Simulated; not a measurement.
The same path of C2H5NSi (9 atoms, charge 0, multiplicity 1) was run 3 times with different band settings. Lost on the way: C1–H6, C2–Si3. Made: C2–H6.

Theory: RKS PBE0-D4/def2-SVP.

Relaxed end points:

```xyz
9
Properties=species:S:1:pos:R:3
C -0.065 1.048 -0.699
C -0.249 -0.200 0.065
Si -0.745 -2.041 0.360
N 0.039 -0.467 1.275
H 0.581 0.846 -1.568
H -1.036 1.367 -1.109
H 0.368 1.865 -0.099
H 0.607 -2.563 -0.177
H 0.501 0.144 1.952
```

```xyz
9
Properties=species:S:1:pos:R:3
C 0.218 1.582 -0.473
C -0.291 0.344 -0.517
Si -0.648 -2.303 0.284
N 0.020 -0.694 0.351
H -0.090 2.330 -1.204
H -1.025 0.070 -1.285
H 0.950 1.879 0.284
H 0.166 -2.774 1.498
H 0.700 -0.434 1.062
```

Common settings: movable images 5; climbing image yes; spring 5.0 eV/Å²; optimiser quadratic models (default); iteration limit 60; end points relaxed.

| run | start path | force threshold |
| --- | --- | --- |
| 1 | through a guess of the saddle point | 0.05 eV/Å |
| 2 | through a guess of the saddle point | 0.5 eV/Å |
| 3 | straight line | 0.05 eV/Å |

(1) What does each run give, and how far can it be trusted?

Answers

(1) Run 1: converged after 18 iterations, highest image 2.193 eV above the first end. Neighbouring images differ by up to 1.4 eV, so the band resolves the path poorly. A vibrational analysis at the climbing image gives one clearly imaginary mode, 1363i cm⁻¹: a first-order saddle point.
Run 2: converged after 14 iterations, highest image 2.213 eV above the first end. The threshold of 0.5 eV/Å is loose, so the images may lie well off the minimum-energy path. Neighbouring images differ by up to 1.4 eV, so the band resolves the path poorly. The order of the stationary point at the top wasn't checked.
Run 3: converged after 13 iterations, highest image 2.091 eV above the first end. Neighbouring images differ by up to 1.7 eV, so the band resolves the path poorly. The order of the stationary point at the top wasn't checked.
The orbitals stay closed-shell, which can raise the energy where a bond breaks towards radicals; this wasn't checked here.

Wall time of the runs: PBE0-D4/def2-SVP relaxation (2 runs, 9 atoms), 18 to 28 s each; PBE0-D4/def2-SVP vibrational analysis, 38 s; PBE0-D4/def2-SVP path search (3 runs, 9 atoms), 68 to 96 s each. They ran on 2 threads of Intel Xeon 6975P-C (Granite Rapids). Launch command: `dft run input.yaml --threads 2 --pin off --max-ram 3072MiB --backend cpu --events-out ev --progress --plain --runs-dir out`. Each time covers all that its run computed. The hosts were shared, so the times are rough. The program was a development build.
